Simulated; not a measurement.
H₃Cl₂HfOSi (SMILES [SiH3][O][Hf]([Cl])[Cl]), doublet, geometry from GFN2-xTB (such geometries of metal compounds can be far from the true shape) (the multiplicity is a formal guess) (core potentials on Hf). Base run: PBE/def2-SV(P).

Here is a job for the program.
Input:
```yaml
crystal:
  periodic: [false, false, false]
  atoms:
    - {symbol: Hf, position_ang: [0.03142602, -0.05717463, 0.27947347]}
    - {symbol: Cl, position_ang: [0.09395297, -0.89762153, 2.31464810]}
    - {symbol: Cl, position_ang: [0.82516158, 1.99758133, 0.17434969]}
    - {symbol: O, position_ang: [-0.54235364, -0.70919628, -1.35909606]}
    - {symbol: Si, position_ang: [-0.78546236, -0.53194320, -2.95840819]}
    - {symbol: H, position_ang: [0.51822052, -0.25687982, -3.57784500]}
    - {symbol: H, position_ang: [-1.71388321, 0.59179456, -3.14354480]}
    - {symbol: H, position_ang: [-1.35665604, -1.79688309, -3.42317893]}
basis:
  gaussian:
    orbitals: def2-SV_P_.json
hamiltonian:
  xc: pbe
magnetization: {spin_polarized: true, initial_magnetization: 1}
```
The basis file holds def2-SV(P) in the JSON format of the Basis Set Exchange.

Each row names what was changed in the base input (with any setting that the change needs).

```json
[
 {"change": "base", "ΔE vs base (eV)": "0.00", "<S^2>": "0.752"},
 {"change": "charge = 0; multiplicity = 4", "ΔE vs base (eV)": "5.92", "<S^2>": "3.752"},
 {"change": "charge = 1; multiplicity = 3; reference = restricted open-shell", "ΔE vs base (eV)": "10.42", "<S^2>": "2.000"},
 {"change": "charge = 2; multiplicity = 2; reference = restricted open-shell", "ΔE vs base (eV)": "22.36", "<S^2>": "0.750"},
 {"change": "reference = restricted open-shell", "ΔE vs base (eV)": "0.01", "<S^2>": "0.750"},
 {"change": "charge = 1; multiplicity = 1", "ΔE vs base (eV)": "7.34", "<S^2>": "0.000"},
 {"change": "charge = 2; multiplicity = 2", "ΔE vs base (eV)": "22.34", "<S^2>": "0.753"},
 {"change": "charge = 1; multiplicity = 3", "ΔE vs base (eV)": "10.40", "<S^2>": "2.003"},
 {"change": "charge = 0; multiplicity = 6; reference = restricted open-shell", "ΔE vs base (eV)": "12.93", "<S^2>": "8.750"},
 {"change": "charge = -1; multiplicity = 1", "ΔE vs base (eV)": "-0.80", "<S^2>": "0.000"},
 {"change": "charge = 0; multiplicity = 6", "ΔE vs base (eV)": "12.90", "<S^2>": "8.754"},
 {"change": "charge = 0; multiplicity = 4; reference = restricted open-shell", "ΔE vs base (eV)": "5.94", "<S^2>": "3.750"}
]
```

All states are at the same geometry, so the differences are vertical. Another spin state of an ion may lie lower. Anions depend strongly on diffuse functions, and one that lies above the neutral species isn't bound at this level. A row whose <S^2> is well above S(S+1) is a mixture of spin states.
